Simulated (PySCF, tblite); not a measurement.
Isomers of C3H8NSi (doublet state), one GFN2-xTB conformer each. Single-point energies are computed at B3LYP/pcH-1 (PySCF, gas phase, no added dispersion term), electronic only. GFN2-xTB treats the open shell by occupation alone, and not every SCF solution was tested for stability.

```tsv
SMILES	GFN2-xTB relative energy (kJ/mol)
[CH2]/C=N/[SiH2]C	43.9
[CH2][SiH2]/N=C/C	106.5
C/C=N/[SiH]C	0.0
C1C[SiH2]C[N]1	73.5
```

Conformers: `[CH2:1]/[CH:2]=[N:3]/[SiH2:4][CH3:5]` (doublet state) with H–C1–C2–N3 179° and 0°, C2–N3–Si4–C5 -115°; `[CH2:1][SiH2:2]/[N:3]=[CH:4]/[CH3:5]` (doublet state) with H–C1–Si2–N3 -169° and 15°, C1–Si2–N3–C4 124°; `[CH3:1]/[CH:2]=[N:3]/[SiH:4][CH3:5]` (doublet state) with C2–N3–Si4–C5 179°; `[CH2:1]1[CH2:2][SiH2:3][CH2:4][N:5]1` (doublet state) with N5–C1–C2–Si3 -23°, C1–C2–Si3–C4 -4°, C2–Si3–C4–N5 30°, Si3–C4–N5–C1 -52°.

Q: What does B3LYP/pcH-1 give for the same structures?

A: 
```
           SMILES  B3LYP/pcH-1 E (Eh)  B3LYP/pcH-1 (kJ/mol)  GFN2-xTB (kJ/mol)  point group
[CH2]/C=N/[SiH2]C          -463.36610                   0.0               43.9           C1
     C/C=N/[SiH]C          -463.35945                  17.5                0.0            –
[CH2][SiH2]/N=C/C          -463.34984                  42.7              106.5           C1
   C1C[SiH2]C[N]1          -463.33760                  74.8               73.5           C1
```

GFN2-xTB puts C/C=N/[SiH]C lowest instead; measured from each level's own lowest isomer, the values differ by up to 63.8 kJ/mol ([CH2][SiH2]/N=C/C: 106.5 against 42.7). Neighbours under 21 kJ/mol apart ([CH2]/C=N/[SiH2]C and C/C=N/[SiH]C) can change places with a better method, another conformer or zero-point energy.

Q: What happens when harmonic zero-point energies from GFN2-xTB frequencies are added?

A: 
```
           SMILES  ZPE (kJ/mol)  electronic (kJ/mol)  with ZPE (kJ/mol)
[CH2]/C=N/[SiH2]C         253.9                  0.0                0.0
     C/C=N/[SiH]C         264.5                 17.5               28.0
[CH2][SiH2]/N=C/C         250.7                 42.7               39.5
   C1C[SiH2]C[N]1         263.6                 74.8               84.5
```

The zero-point energies span 13.8 kJ/mol. The order is unchanged.

Q: As an exercise, what shares would exp(−E/RT) give at 500 K from these electronic energies alone (no entropy, no degeneracies)?

A: RT = 4.157 kJ/mol: [CH2]/C=N/[SiH2]C 98.5 %, C/C=N/[SiH]C 1.5 %, [CH2][SiH2]/N=C/C under 0.1 %, C1C[SiH2]C[N]1 under 0.1 %.

Wall-clock times with 13 atoms in the input: PySCF (4 runs), 26 to 35 s each. They ran on one thread of various Arm Neoverse and Intel Xeon processors. The times give a sense of scale. The hosts were shared with other jobs.
